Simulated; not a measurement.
Question: Coulomb parameter of the 4f shell of the europium ion Eu2+ in the model configuration [Xe] 4f5.5 6p1.5, as a second difference U = [E(n + 0.5) + E(n - 0.5) - 2 E(n)] / (0.5)^2 with all orbitals relaxed. "Bare": the charge of the atom changes with n. "Screened": the 6p shell takes up the change at fixed total charge, which measures U(4f,4f) + U(6p,6p) - 2 U(4f,6p). All-electron calculation, Dirac Kohn-Sham, PBE, spin-unpolarised, spherical densities, point nucleus; open shells are shared between the two j in proportion to 2j + 1. Program: a radial shooting solver on a logarithmic mesh with Libxc functionals. Estimate both.

Answer: U(bare) = 18.034 eV, U(screened by 6p) = 9.145 eV.

Run times: 5 timed runs behind this took 0.17 to 0.18 s of wall time each (median 0.18 s), on one thread (processor not recorded).
